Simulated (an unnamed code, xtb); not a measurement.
GFN2-xTB against PBE0-D3(BJ) for SiCl(OH)3, multiplicity 1. Each level is taken at its own relaxed geometries (xtb for GFN2-xTB; the unnamed code for the rest; where no basis is named, def2-TZVP; DFT functionals carry a dispersion term only where D3 is named).

The structure compared is the lowest at PBE0-D3(BJ) among those that both levels reach and that pass the checks made (modes over 15 cm⁻¹, clear bonding, no singlet with degenerate open orbitals and, where defined, T1 under 0.022 for singlets or 0.03 for open shells and <S²> within 0.1 of the pure value). Its geometry at PBE0-D3(BJ):

```xyz
8

Si    -0.0036     0.0039     0.0267
Cl    -0.2674    -0.0809     2.0672
O      1.5525    -0.2750    -0.3260
H      2.2160     0.2685     0.1012
O     -0.4264     1.4728    -0.5091
H     -1.3000     1.7989    -0.2885
O     -0.9302    -1.1197    -0.6821
H     -0.8409    -2.0277    -0.3894
```
Charge 0, spin multiplicity 1.

| quantity | GFN2-xTB | PBE0-D3(BJ) | GFN2-xTB − PBE0-D3(BJ) |
|---|---|---|---|
| mean Cl–Si bond (Å) | 2.027 | 2.059 | -0.032 |
| mean O–H bond (Å) | 0.953 | 0.958 | -0.005 |
| mean O–Si bond (Å) | 1.615 | 1.620 | -0.005 |
| highest mode (cm⁻¹) | 3682 | 3931 | -249 |
| harmonic zero-point energy (kcal/mol) | 26.81 | 28.27 | -1.46 |

The ab initio and DFT runs are restricted. Only some starts were tried; other isomers or loose complexes may lie lower. Modes are matched by rank, not by symmetry. 

PBE0-D3(BJ) is itself an approximate functional, so these are differences between two approximations. Differences are taken before rounding.
Bonds are judged by distance (1.2 times the sum of covalent radii, 1.32 for bridging hydrogen, 1.5 where pieces are held stiffly; atoms across a flat four-ring of two O, N, S or halogen bridges, and doubly bridged s-block atoms, are not joined).
